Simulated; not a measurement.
Species: Si2H3, charge 1, singlet. A triplet may lie lower; no result for it is given here. Si2H3+ (parent SMILES [SiH3][Si], singlet).
B3LYP-D3(BJ)/def2-TZVP minimum from the program:
```
Si
H 1 1.4807
H 1 1.4807 2 113.90
H 1 1.4807 2 113.90 3 -132.93
Si 1 2.4099 2 104.57 4 -113.54
```
Charge +1, spin multiplicity 1.

Total energies in cc-pV(T+d)Z, 10 correlated electrons, 10 frozen orbitals. Open shells are spin-unrestricted; no spin-orbit coupling. Correlated methods leave the cores frozen. No relativity. The restricted determinant of H3Si2+ (parent SMILES [Si][SiH3], singlet) is unstable towards broken spin symmetry in at least one set run. The spin of H3Si2+ (parent SMILES [Si][SiH3], singlet) was assumed. UCCSD(T) starts from a broken-symmetry determinant (⟨S²⟩ = 0.48, -579.2934 Eh), which lies below the restricted one that all other rows use.

```
method    program  energy (Eh)  minus CCSDT(Q) (mEh)
--------  -------  -----------  --------------------
HF        unnamed   -579.28897                243.19
MP2       unnamed   -579.47862                 53.55
CCSD      unnamed   -579.52286                  9.30
CCSD(T)   unnamed   -579.53038                  1.78
UCCSD(T)  unnamed   -579.53025                  1.91
CCSDT(Q)  unnamed   -579.53216                  0.00
```

Rough core times of the program's runs on a shared machine: CCSD(T) under 20 s, UCCSD(T) 2 min, CCSDT(Q) 7 min.
